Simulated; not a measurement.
The numbers below are computed, except where a source is named.
Initial-state core-level shifts of neutral fermium when its valence configuration changes from [Rn] 5f12 7s2. Level of theory: Dirac Kohn-Sham, LDA (Slater exchange, Perdew-Wang correlation), spin-unpolarised, spherical densities, point nucleus; open shells are shared between the two j in proportion to 2j + 1 (a radial shooting solver on a logarithmic mesh with Libxc functionals). Shifts are changes of the shell-averaged eigenvalues in eV (positive: less bound).

| valence | 2p | 3s | 4d | 5s |
|---|---|---|---|---|
| 5f11 6d1 7s2 | -5.616 | -5.936 | -5.896 | -5.832 |
| 5f11 7s2 7p1 | -8.235 | -8.532 | -8.497 | -8.443 |
| 5f11.5 7s2 7p0.5 | -4.024 | -4.161 | -4.149 | -4.131 |
| 5f12 7s1 7p1 | -1.840 | -1.825 | -1.829 | -1.831 |
| 5f11 7s1.5 7p1.5 | -9.074 | -9.366 | -9.332 | -9.278 |
| 5f13 7s0.5 7p0.5 | +4.032 | +4.262 | +4.257 | +4.254 |
| 5f12 6d2 | -0.165 | -0.170 | -0.164 | -0.145 |

Time and hardware: 8 timed runs behind this needed 0.23 to 0.48 s of wall time each (median 0.25 s), on one thread (processor not recorded).
